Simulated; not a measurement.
Consider the redistribution: `BN[SiH2]O` + `CB(C)C[SiH3]` → `BCB(C)C` + `O[SiH2]N[SiH3]`.

Gas-phase electronic energies from the program, PBE0-D4/def2-TZVP geometries. CCSD(T)/CBS adds triple-zeta CCSD(T) − MP2 to the extrapolated MP2 energy (def2 sets, frozen cores). Functionals use def2-TZVPP. B3LYP here is the variant with VWN-RPA as its local correlation; programs differ in this. Each species was taken in one conformer, which may not be the lowest.

`BN[SiH2]O`:

Cartesian coordinates in Å:
```
B -0.786 -0.888 -1.287
N -0.335 -0.738 0.030
Si 0.834 0.418 0.599
O 0.174 1.560 1.578
H -0.349 -0.162 -2.133
H -1.598 -1.729 -1.548
H -0.730 -1.364 0.721
H 1.826 -0.260 1.462
H 1.438 1.007 -0.618
H -0.472 2.156 1.196
```

`CB(C)C[SiH3]`:

Cartesian coordinates in Å:
```
C -1.663 0.815 -0.242
B -0.591 -0.278 0.103
C -0.652 -1.012 1.490
C 0.557 -0.610 -0.896
Si 1.950 0.630 -0.647
H -1.441 1.708 0.359
H -2.668 0.509 0.066
H -1.691 1.126 -1.288
H -1.158 -0.444 2.275
H 0.320 -1.350 1.858
H -1.252 -1.921 1.335
H 0.263 -0.507 -1.946
H 1.007 -1.595 -0.737
H 2.449 0.588 0.755
H 3.089 0.326 -1.555
H 1.481 2.013 -0.931
```

`BCB(C)C`:

```xyz
15

B    -0.380   -2.044   -0.160
C    -1.121   -0.720    0.115
B    -0.017    0.416    0.045
C     0.449    1.110    1.368
C     0.607    0.832   -1.329
H    -0.075   -2.349   -1.278
H    -0.040   -2.764    0.737
H    -1.635   -0.703    1.078
H    -1.803   -0.511   -0.718
H    -0.306    1.873    1.607
H     1.407    1.632    1.293
H     0.467    0.435    2.228
H     0.073    0.477   -2.212
H     0.754    1.914   -1.404
H     1.619    0.402   -1.369
```

`O[SiH2]N[SiH3]`:

```xyz
11

O    -0.276    1.782   -1.382
Si   -1.095    0.738   -0.408
N    -0.109   -0.093    0.730
Si    1.069   -1.317    0.408
H     0.205    2.498   -0.965
H    -1.697   -0.213   -1.366
H    -2.119    1.454    0.399
H    -0.213    0.197    1.692
H     2.462   -0.845    0.643
H     0.919   -1.691   -1.021
H     0.853   -2.509    1.270
```

| level | ΔE (kcal/mol) | difference from CCSD(T)/CBS |
| --- | --- | --- |
| PBE-D4 | 20.1 | 1.5 |
| r2SCAN-D4 | 18.9 | 0.3 |
| B3LYP-D4 | 19.1 | 0.5 |
| ωB97X-V | 18.5 | -0.1 |
| ωB97M-V | 18.9 | 0.3 |
| B2PLYP | 18.9 | 0.3 |
| PBE | 20.0 | 1.4 |
| r2SCAN | 18.8 | 0.2 |
| PBE0 | 19.4 | 0.8 |
| MP2/def2-TZVPP | 19.0 | 0.4 |
| SCS-MP2/def2-TZVPP | 18.6 | 0.0 |
| CCSD/def2-TZVPP | 18.7 | 0.1 |
| HF/def2-QZVPP | 16.4 | -2.2 |
| MP2/def2-QZVPP | 18.5 | -0.1 |
| HF/CBS(def2) | 16.4 | -2.2 |
| MP2/CBS(def2) | 18.4 | -0.2 |
| CCSD(T)/CBS | 18.6 | 0 |

Largest T1 diagnostic among the species: 0.012.

In def2-TZVPP, CCSD(T) changes the Hartree–Fock value by +2.5 kcal/mol (the triples alone add +0.5 kcal/mol) and MP2 changes it by +2.3 kcal/mol.

CCSD(T)/CBS has its own doubt, a few kJ/mol and more with outer-core shells, so smaller differences from it don't rank the levels.

Wall-clock times of runs on species here (10 to 16 atoms): PBE-D4/def2-TZVPP single point (4 runs), 1.9 to 3.7 s each; B3LYP-D4/def2-TZVPP single point (4 runs), 3.5 to 7.5 s each; wB97X-V/def2-TZVPP single point (4 runs), 5.5 to 11 s each; wB97M-V/def2-TZVPP single point (4 runs), 8 to 17 s each; PBE0-D4/def2-TZVP relaxation (4 runs), 25 s to 2.2 min each; CCSD(T)/def2-TZVPP single point (4 runs), 75 s to 19 min each. They ran on 2 to 4 threads of Arm Neoverse V1 or Arm Neoverse V2. The hosts were shared with other jobs. The program was a development build.
